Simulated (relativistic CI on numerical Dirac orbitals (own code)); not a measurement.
Slater and spin-orbit integrals, Fm LXIII

Method of calculation: Dirac-Coulomb-Breit CI, KLI orbitals optimised for each configuration, model QED (radiative potential, 1s self-energy scaled to tabulated hydrogen-like ionisation energies), unscaled Slater integrals (own radial code, finite nucleus).

Slater integrals F^k, G^k are unscaled and averaged over j, outside the closed core [Ar] 3d10; ζ comes from projecting the Hamiltonian with its Breit term on Σ l·s of the shell.

- 4s2 4p6 4d2: F^2(4d,4d) = 366430, F^4(4d,4d) = 249770, ζ(4d) = 295880 cm⁻¹; <r>(4d) = 0.2708, <r^2>(4d) = 0.08405 (bohr units).
- 4s2 4p6 4d 4f: ζ(4d) = 295610, F^2(4d,4f) = 371450, F^4(4d,4f) = 240180, G^1(4d,4f) = 351830, G^3(4d,4f) = 251190, G^5(4d,4f) = 187240, ζ(4f) = 64466 cm⁻¹; <r>(4d) = 0.271, <r^2>(4d) = 0.08416, <r>(4f) = 0.2469, <r^2>(4f) = 0.0686 (bohr units).
- 4s2 4p5 4d3: ζ(4p) = 2.5415e+06, F^2(4d,4d) = 366390, F^4(4d,4d) = 249730, F^2(4p,4d) = 364940, G^1(4p,4d) = 446610, G^3(4p,4d) = 286790, ζ(4d) = 295190 cm⁻¹; <r>(4p) = 0.2707, <r^2>(4p) = 0.08345, <r>(4d) = 0.2708, <r^2>(4d) = 0.08407 (bohr units).

Question: Give the Racah parameters of the d shell in 4s2 4p6 4d2.

Answer: B = F²/49 − 5F⁴/441 = 4646 cm⁻¹ and C = 35F⁴/441 = 19823 cm⁻¹.

Averages of the first 10 configurations, taken without configuration mixing, which lowers the lowest level and can move excited configurations by several eV; other configurations of the list can lie among them:

```csv
Configuration,Parity,States,Average energy above the lowest level (eV)
4s2 4p6 4d2,even,45,117.2
4s2 4p6 4d 4f,odd,140,479.4
4s2 4p5 4d3,odd,720,597.8
4s2 4p5 4d2 4f,even,3780,956.3
4s 4p6 4d3,even,240,1110.8
4s 4p6 4d2 4f,odd,1260,1469.6
4s2 4p6 4f 5s,odd,28,1637.2
4s2 4p6 4d 5s,even,20,1276.1
4s2 4p6 4d 5p,odd,60,1505.3
4s2 4p6 4f2,even,91,845.9
```

The calculation behind this needed 2 s (wall time) on one thread of AMD EPYC 7R43 (Zen 3). The host was shared with other jobs.
